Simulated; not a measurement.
A set of 12 reactions (redistribution), with CCSD(T)/CBS values in kJ/mol:

```tsv
reaction	ΔE
`[Cl][Zr]([Cl])([Cl])[Cl]` + `[F][In]([SH])[O][SiH3]` → `[F][Zr]([Cl])([Cl])[Cl]` + `[SiH3][O][In]([SH])[Cl]`	-72.7
`[F][Mg][F]` + `C[CH2][In]([Cl])[CH](C)C` → `C[CH](C)[Mg][F]` + `C[CH2][In]([F])[Cl]`	127.4
`C[SiH2]C(O)(F)F` + `[NH]=[V]([NH2])([OH])[OH]` → `OC(F)(F)[SiH3]` + `C[N]=[V]([NH2])([OH])[OH]`	47.5
`O[SiH](F)O[SiH2]Cl` + `[Cl][GeH2][SiH2]Br` → `O[SiH](F)[SiH2]Br` + `Cl[SiH2][O][GeH2][Cl]`	114.4
`C[SiH](F)[O][AlH2]` + `O[Si]1([SeH])CN1` → `C[SiH](F)[SeH]` + `O[Si]1([O][AlH2])CN1`	5.0
`BOC(=C)[SiH3]` + `CN(C)[SiH2]S` → `BN(C)[SiH2]S` + `C=C([SiH3])OC`	13.9
`O[SiH2]N[SiH](O)O` + `F[Si]([SiH3])(Cl)Cl` → `O[SiH](O)[Si](F)(Cl)Cl` + `O[SiH2]N[SiH3]`	51.4
`[CH3][SnH]([CH3])[SiH3]` + `O=C1C[SiH]1O` → `O=C1C[SiH]1[SiH3]` + `[CH3][SnH]([CH3])[OH]`	73.1
`CC(=O)O[Si](Cl)(OC(C)=O)OC(C)=O` + `F[SiH](Cl)O[SiH3]` → `CC(=O)O[Si](F)(OC(C)=O)OC(C)=O` + `[SiH3]O[SiH](Cl)Cl`	-2.7
`CN[SiH2]NC` + `[AlH2][GeH3]` → `CN[SiH2][AlH2]` + `C[NH][GeH3]`	107.2
`O[SiH2]N[SiH](O)O` + `C[SiH2]N[SiH2]Cl` → `C[SiH2]N[SiH2]O` + `O[SiH](O)N[SiH2]Cl`	5.8
`C=[CH][AlH][CH3]` + `CBOCO` → `C=[CH][AlH][OH]` + `CBOCC`	-167.5
```

Isolated molecules relaxed with PBE0-D4/def2-TZVP; ΔE leaves out vibrations. CCSD(T)/CBS adds triple-zeta CCSD(T) − MP2 to the extrapolated MP2 energy (def2 sets, frozen cores). Functionals use def2-TZVPP. B3LYP here is the variant with VWN-RPA as its local correlation; programs differ in this. Elements past krypton have def2 core potentials. For Br, Ge, In, Mg, Se, Sn, V, Zr outer-core shells are correlated without core-valence functions, which leaves a few kJ/mol of doubt a bond. Scalar relativity is left out up to krypton. Each species was taken in one conformer, which may not be the lowest.

Problem. Give the mean, mean absolute and largest difference (level minus CCSD(T)/CBS, kJ/mol) for: PBE-D4, r2SCAN-D4, PBE0-D4, B3LYP-D4, ωB97M-V, B2PLYP, PBE, r2SCAN, B3LYP, HF/def2-QZVPP, SCS-MP2/def2-QZVPP, HF/CBS(def2), MP2/CBS(def2), CCSD/CBS(def2). (Estimate.)

Solution. Computed: 
| level | mean | mean absolute | largest |
| --- | --- | --- | --- |
| PBE-D4 | -2.9 | 5.7 | -16.4 |
| r2SCAN-D4 | -0.2 | 2.9 | -7.4 |
| PBE0-D4 | -0.9 | 3.5 | 11.9 |
| B3LYP-D4 | -1.0 | 2.8 | -9.7 |
| ωB97M-V | 0.9 | 4.1 | -10.3 |
| B2PLYP | -1.8 | 3.1 | -11.7 |
| PBE | -3.8 | 6.6 | -23.4 |
| r2SCAN | -0.5 | 3.1 | -9.7 |
| B3LYP | -2.4 | 4.2 | -20.7 |
| HF/def2-QZVPP | -1.9 | 5.6 | -14.6 |
| SCS-MP2/def2-QZVPP | -1.2 | 3.3 | -15.5 |
| HF/CBS(def2) | -1.9 | 5.5 | -14.0 |
| MP2/CBS(def2) | 0.9 | 4.4 | -13.5 |
| CCSD/CBS(def2) | 0.1 | 1.3 | -2.9 |

The largest T1 diagnostic in the set is 0.030, for `[NH]=[V]([NH2])([OH])[OH]` (customary mark 0.02).

CCSD(T)/CBS is a level of theory with its own doubt, and the functionals carry their triple-zeta basis error, so these figures describe this set and don't rank the functionals.

Wall-clock times of runs on species here (3 to 23 atoms): PBE-D4/def2-TZVPP single point (47 runs), 0.75 to 18 s each on 2 to 11 threads, plus one NVIDIA H100 GPU for 9 of the runs; r2SCAN-D4/def2-TZVPP single point (47 runs), 1.6 to 18 s each on 2 to 11 threads, plus one NVIDIA H100 GPU for 9 of the runs; B97M-V/def2-TZVPP single point (28 runs), 2.1 to 24 s each on 2 to 11 threads, plus one NVIDIA H100 GPU for 4 of the runs; CCSD(T)/def2-QZVPP single point, 15 s on 2 threads; PBE0-D4/def2-TZVP relaxation (47 runs), 3.8 s to 2.9 min each on 2 to 11 threads, plus one NVIDIA H100 GPU for 10 of the runs; PBE0-D4/def2-TZVP vibrational analysis (25 runs), 13 s to 6.6 min each on 2 to 4 threads, plus one NVIDIA H100 GPU for one of the runs. They ran on various AMD EPYC, Arm Neoverse and Intel Xeon processors (where recorded). Some hosts and some GPUs were shared, so the times are rough. The program was a development build.
